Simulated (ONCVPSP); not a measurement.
## Building the ONCV potential for K (PBE, scalar-relativistic).

Input for ONCVPSP 4.0.1:

```
# ATOM AND REFERENCE CONFIGURATION
# atsym  z   nc   nv     iexc    psfile
  K 19.00    3    2        4      upf
#
#   n    l    f
    1    0    2.00
    2    0    2.00
    2    1    6.00
    3    0    2.00
    3    1    6.00
#
# PSEUDOPOTENTIAL AND OPTIMIZATION
# lmax
    2
#
#   l,   rc,      ep,       ncon, nbas, qcut
    0    2.05    0.00    5    9    4.50
    1    1.60    0.00    4    8    8.40
    2    1.60    0.25    5    9    7.00
#
# LOCAL POTENTIAL
# lloc, lpopt,  rc(5),   dvloc0
    4    2    1.45    6.00
#
# VANDERBILT-KLEINMAN-BYLANDER PROJECTORs
# l, nproj, debl
    0    2    3.00
    1    2    3.40
    2    2    1.20
#
# MODEL CORE CHARGE
# icmod, fcfact, rcfact
    3    3.25    1.25
#
# LOG DERIVATIVE ANALYSIS
# epsh1, epsh2, depsh
   -3.00    5.00    0.02
#
# OUTPUT GRID
# rlmax, drl
    6.00    0.01
#
# TEST CONFIGURATIONS
# ncnf
    4
# nvcnf
#   n    l    f
    3
    3    0    2.00
    3    1    6.00
    4    0    1.00
#
    3
    3    0    2.00
    3    1    6.00
    4    0    0.50
#
    3
    3    0    2.00
    3    1    6.00
    4    1    1.00
#
    3
    3    0    2.00
    3    1    6.00
    3    2    1.00
#
```

Command:

```bash
oncvpsp.x < K.dat > K.out
```

Output (shortened: citation, most of the input echo, consistency checks and plot data are left out):

```
ONCVPSP  (Optimized Norm-Conservinng Vanderbilt PSeudopotential)
scalar-relativistic version 4.0.1

#   n    l    f        energy (Ha)
    1    0    2.00    -1.2966739E+02
    2    0    2.00    -1.3213953E+01
    2    1    6.00    -1.0520727E+01
    3    0    2.00    -1.5233460E+00
    3    1    6.00    -9.1447343E-01

Reference configufation results
  iterations    22
  all-electron total energy (Ha)   -6.01928226D+02

Begin loop to  construct optimized pseudo wave functions
and semi-local pseudopoentials for all angular momenta

   Wellstate for l =  0  n =  5
     eigenvalue =   1.4767
     asymptotic potential =   1.9767
     half-point radius =  3.4556

Calculating optimized projector #   1

 for l=   0

    Fraction of norm inside rc  0.931795
    Optimizing pswf for qcut=   4.49 a_B^-1,  ecut=  10.08 Ha
    Residual kinetic energy error=  4.44D-04 Ha

    Energy error per electron        Cutoff
         Ha          eV             Ha
         0.01000     0.27211        3.32
         0.00100     0.02721        8.51
         0.00010     0.00272       40.58
         0.00001     0.00027       54.12

Calculating optimized projector #   2

 for l=   0

    Fraction of norm inside rc  0.175608
    Optimizing pswf for qcut=   4.49 a_B^-1,  ecut=  10.08 Ha
    Residual kinetic energy error=  1.62D-03 Ha

    Energy error per electron        Cutoff
         Ha          eV             Ha
         0.01000     0.27211        6.41
         0.00100     0.02721       11.68
         0.00010     0.00272       55.60
         0.00001     0.00027       68.77

   Wellstate for l =  1  n =  5
     eigenvalue =   2.4855
     asymptotic potential =   2.9855
     half-point radius =  2.9523

Calculating optimized projector #   1

 for l=   1

    Fraction of norm inside rc  0.674871
    Optimizing pswf for qcut=   8.40 a_B^-1,  ecut=  35.27 Ha
    Residual kinetic energy error=  1.58D-07 Ha

    Energy error per electron        Cutoff
         Ha          eV             Ha
         0.01000     0.27211        8.53
         0.00100     0.02721       11.44
         0.00010     0.00272       22.11
         0.00001     0.00027       28.18

Calculating optimized projector #   2

 for l=   1

    Fraction of norm inside rc  0.095368
    Optimizing pswf for qcut=   8.40 a_B^-1,  ecut=  35.27 Ha
    Residual kinetic energy error=  1.85D-06 Ha

    Energy error per electron        Cutoff
         Ha          eV             Ha
         0.01000     0.27211        9.41
         0.00100     0.02721       12.45
         0.00010     0.00272       26.34
         0.00001     0.00027       31.92

WARNING wellstate: moderately localized bound state found for n= 3 l=  2
WARNING scattering state with energy  0.05000000
WARNING will be used for the first projector

   Wellstate for l =  2  n =  4
     eigenvalue =   0.0500
     asymptotic potential =   0.5500
     half-point radius = 11.8435

   Wellstate for l =  2  n =  4
     eigenvalue =   1.2500
     asymptotic potential =   1.7500
     half-point radius =  2.7880

Calculating optimized projector #   1

 for l=   2

    Fraction of norm inside rc  0.113370
    Optimizing pswf for qcut=   6.99 a_B^-1,  ecut=  24.44 Ha
    Residual kinetic energy error=  4.97D-04 Ha

    Energy error per electron        Cutoff
         Ha          eV             Ha
         0.01000     0.27211       15.94
         0.00100     0.02721       22.47
         0.00010     0.00272       64.18
         0.00001     0.00027      110.94

Calculating optimized projector #   2

 for l=   2

    Fraction of norm inside rc  0.242534
    Optimizing pswf for qcut=   6.99 a_B^-1,  ecut=  24.44 Ha
    Residual kinetic energy error=  5.62D-03 Ha

    Energy error per electron        Cutoff
         Ha          eV             Ha
         0.01000     0.27211       22.83
         0.00100     0.02721       31.77
         0.00010     0.00272       73.15
         0.00001     0.00027      117.50

Construct Vanderbilt / Kleinmman-Bylander projectors

B matrix Hermiticity error, ll=   0
   1   2   -1.9981E-04

  Orthonormal projector coefficients -3.2456E+00  2.5155E+00

B matrix Hermiticity error, ll=   1
   1   2   -2.2702E-04

  Orthonormal projector coefficients -5.0988E+00 -1.6617E+00

B matrix Hermiticity error, ll=   2
   1   2   -4.0634E-05

  Orthonormal projector coefficients -1.1116E+01 -4.2180E+00

Model core correction analysis
  based on d2Exc/dn_idn_j

d2excae - all-electron derivatives

   -3.783324D-02   -3.336959D-02
   -3.337007D-02   -3.127926D-02

d2excps - pseudofunction derivatives with no core correction

   -4.308445D-02   -3.424661D-02
   -3.424692D-02   -3.282112D-02

rms 2nd derivative error    2.805821E-03

rmatch, rhocmatch    0.6745    6.9793

Teter function model core charge with specified parameters

d2excps - pseudofunction derivatives with core correction

   -3.667555D-02   -3.266396D-02
   -3.266398D-02   -3.228080D-02

rms 2nd derivative error    9.137602E-04

Pseudoatom total energy  -28.327132

Diagnostic tests using Vanderbilt-Kleinman-Bylander pseudopotentials
  1 or more projectors used as specified by nproj input data

   l    rcore       rmatch      e in        delta e   norm test  slope test

   0   2.0521736   2.1144820  -1.5233460   0.0000006   1.0000758   1.0000725
   0   2.0521736   2.1144820   1.4766540   0.0000213   1.0000751   1.0000751

   1   1.6058201   1.6545763  -0.9144734  -0.0000057   1.0000585   1.0000721
   1   1.6058201   1.6545763   2.4855266   0.0000535   1.0001677   1.0001677

   2   1.6058201   1.6545763   0.0500000   0.0000035   1.0000721   1.0000721
   2   1.6058201   1.6545763   1.2500000  -0.0000005   1.0001395   1.0001395

 Testing for bound ghosts
   n   l    E NL Schr. Eq   E Basis Diag.   E Cutoff

   1   0       -1.523345       -1.523338     83.15

   2   1       -0.914479       -0.913681    117.24

   3   2       -0.139978       -0.091674    171.60

 Testing for highly-localized positive-energy ghosts
       l    <radius>/rc     E Basis Diag.   E Cutoff

Test configuration 0

   n   l     f        eae           eps        diff
   1   0  2.0000 -129.66739374
   2   0  2.0000  -13.21395340
   2   1  6.0000  -10.52072654
   3   0  2.0000   -1.52334603   -1.52334546    5.75D-07
   3   1  6.0000   -0.91447343   -0.91447915   -5.72D-06

    Total energies and differences
      AE_ref= -6.01928226D+02  AE_tst= -6.01928226D+02  dif=  0.00D+00
      PS_ref= -2.83271324D+01  PS_tst= -2.83271324D+01  dif= -3.20D-14
      PSP excitation error=  3.20D-14

Test configuration 1

   n   l     f        eae           eps        diff
   1   0  2.0000 -129.44038251
   2   0  2.0000  -12.98741239
   2   1  6.0000  -10.29417630
   3   0  2.0000   -1.29883616   -1.29846505    3.71D-04
   3   1  6.0000   -0.69138552   -0.69125514    1.30D-04
   4   0  1.0000   -0.08522295   -0.08524490   -2.19D-05

    Total energies and differences
      AE_ref= -6.01928226D+02  AE_tst= -6.02086749D+02  dif= -1.59D-01
      PS_ref= -2.83271324D+01  PS_tst= -2.84857200D+01  dif= -1.59D-01
      PSP excitation error=  6.43D-05

Test configuration 2

   n   l     f        eae           eps        diff
   1   0  2.0000 -129.54504890
   2   0  2.0000  -13.09187533
   2   1  6.0000  -10.39864742
   3   0  2.0000   -1.40249466   -1.40226275    2.32D-04
   3   1  6.0000   -0.79458991   -0.79451032    7.96D-05
   4   0  0.5000   -0.15740455   -0.15746126   -5.67D-05

    Total energies and differences
      AE_ref= -6.01928226D+02  AE_tst= -6.02026429D+02  dif= -9.82D-02
      PS_ref= -2.83271324D+01  PS_tst= -2.84253794D+01  dif= -9.82D-02
      PSP excitation error=  4.41D-05

Test configuration 3

   n   l     f        eae           eps        diff
   1   0  2.0000 -129.49531323
   2   0  2.0000  -13.04238593
   2   1  6.0000  -10.34909875
   3   0  2.0000   -1.35323671   -1.35319268    4.40D-05
   3   1  6.0000   -0.74498413   -0.74500375   -1.96D-05
   4   1  1.0000   -0.05098105   -0.05098150   -4.51D-07

    Total energies and differences
      AE_ref= -6.01928226D+02  AE_tst= -6.02029693D+02  dif= -1.01D-01
      PS_ref= -2.83271324D+01  PS_tst= -2.84286026D+01  dif= -1.01D-01
      PSP excitation error=  3.32D-06

Test configuration 4

   n   l     f        eae           eps        diff
   1   0  2.0000 -129.50019270
   2   0  2.0000  -13.04342141
   2   1  6.0000  -10.35052953
   3   0  2.0000   -1.35329898   -1.35343073   -1.32D-04
   3   1  6.0000   -0.74605411   -0.74607460   -2.05D-05
   3   2  1.0000   -0.02304421   -0.02304399    2.18D-07

    Total energies and differences
      AE_ref= -6.01928226D+02  AE_tst= -6.01996481D+02  dif= -6.83D-02
      PS_ref= -2.83271324D+01  PS_tst= -2.83953786D+01  dif= -6.82D-02
      PSP excitation error= -8.50D-06
```

The run took about 4.2 s on one core of a shared server CPU.
